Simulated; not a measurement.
Reactions of `C#C[SiH2][GeH3]`.

Gas-phase electronic energies from the program, PBE0-D4/def2-TZVP geometries. CCSD(T)/CBS adds triple-zeta CCSD(T) − MP2 to the extrapolated MP2 energy (def2 sets, frozen cores). This one scheme is used for every species. DFT in def2-TZVPP. B3LYP here is the variant with VWN-RPA as its local correlation; programs differ in this. For Ge, Se outer-core shells are correlated without core-valence functions, which leaves a few kJ/mol of doubt a bond. Scalar relativity is left out up to krypton. Each species was taken in one conformer, which may not be the lowest.

| reaction | B2PLYP (eV) | B3LYP-D4 (eV) | CCSD(T)/CBS(def2) (eV) |
| --- | --- | --- | --- |
| `C#C[SiH2][GeH3]` + `[AlH2][Cl]` → `C#C[SiH2][AlH][Cl]` + GeH₄ | 0.11 | 0.10 | 0.11 |
| `C#C[SiH2][GeH3]` + `O=C[SeH]` → `O=C[Se][GeH3]` + `C#C[SiH3]` | -0.53 | -0.50 | -0.52 |
| `C#C[SiH2][GeH3]` + `CCN` → `CC[NH][GeH3]` + `C#C[SiH3]` | 0.17 | 0.21 | 0.18 |
| `C#C[SiH2][GeH3]` + `C=N` → `C=N[SiH2][GeH3]` + `C#C` | 0.05 | 0.03 | 0.05 |
| `C#C[SiH2][GeH3]` + HCl → `Cl[SiH2][GeH3]` + `C#C` | -0.55 | -0.55 | -0.56 |
| `C#C[SiH2][GeH3]` + `[SiH3]S` → `[SiH3][S][GeH3]` + `C#C[SiH3]` | -0.35 | -0.33 | -0.35 |
| `C#C[SiH2][GeH3]` + `FB[SeH]` → `C#C[Se]BF` + `[SiH3][GeH3]` | 0.79 | 0.78 | 0.82 |
| `C#C[SiH2][GeH3]` + `N[SiH2][SiH3]` → `[SiH3][SiH2][NH][GeH3]` + `C#C[SiH3]` | 0.06 | 0.10 | 0.07 |
| `C#C[SiH2][GeH3]` + `[SiH3][SiH3]` → `[SiH3][SiH2][SiH2][GeH3]` + `C#C` | 0.31 | 0.23 | 0.21 |
| `C#C[SiH2][GeH3]` + `NCS` → `NC[S][GeH3]` + `C#C[SiH3]` | -0.40 | -0.39 | -0.39 |

Largest T1 diagnostic: 0.015, for `O=C[SeH]`.

Wall times of runs on species here (2 to 14 atoms): PBE0-D4/def2-TZVPP single point (25 runs), 0.2 to 7.5 s each on 2 to 8 threads; PBE0-D4/def2-TZVP vibrational analysis (22 runs), 1.5 s to 2.9 min each on 2 to 8 threads, plus one NVIDIA H100 GPU for one of the runs. They ran on various AMD EPYC, Arm Neoverse and Intel Xeon processors (where recorded). Some hosts and some GPUs were shared, and the program was a development build.
